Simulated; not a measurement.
Ideal-gas functions of ClGeH$_{3}$N, SMILES `[NH][GeH2][Cl]` radical at 400 K and 1 bar, from a frequency run at PBE0-D4/def2-TZVP.

Molar mass 125.09 g/mol, point group Cs (symmetry number 1), electronic degeneracy 2, moments of inertia 37.94, 149.978, 181.283 u Å². Harmonic wavenumbers (cm⁻¹, unscaled): 179, 187, 416, 467, 646, 662, 739, 843, 901, 2174, 2179, 3462.

Use S(trans) = R[1.5 ln M + 2.5 ln T − 1.1517]; rotational temperatures θ = 24.2544 K / I; S(rot) = R[ln(√π/σ · √(T³/θAθBθC)) + 1.5]; for each mode x = 1.438777 ν̃/T, S = R[x/(eˣ − 1) − ln(1 − e⁻ˣ)] and H = RT x/(eˣ − 1); 1 cm⁻¹ = 0.0119627 kJ/mol; R = 8.31446 J/(mol·K).

Task: By hand: the entropy, in J/(mol·K).

Result: Translation 175.2. Rotation: θ = 0.6393, 0.1617, 0.1338 K, giving 109.8. Vibration, mode by mode: 12.12, 11.77, 5.70, 4.92, 2.95, 2.82, 2.27, 1.69, 1.43, 0.03, 0.03, 0.00, in all 45.7. Electronic 5.8. Sum 336.5 J/(mol·K).

Task: By hand: H − E and G − E in kJ/mol, counted from the electronic energy.

Result: Zero-point energy ½ × 12855 × 0.0119627 = 76.9; thermal vibration 10.7; translation, rotation and pV give 4 RT = 13.3. H − E = 100.9 kJ/mol, and G − E = 100.9 − 400 × 336.5/1000 = -33.7 kJ/mol.

Vibration gives 14 % of the entropy. The sum counts one conformer and one mirror image; others add a mixing term.

Wall-clock times of runs on this molecule (6 atoms): PBE0-D4/def2-TZVP relaxation, 30 s; PBE0-D4/def2-TZVP vibrational analysis, 2.5 min. They ran on 2 threads (processor not recorded). The program was a development build.
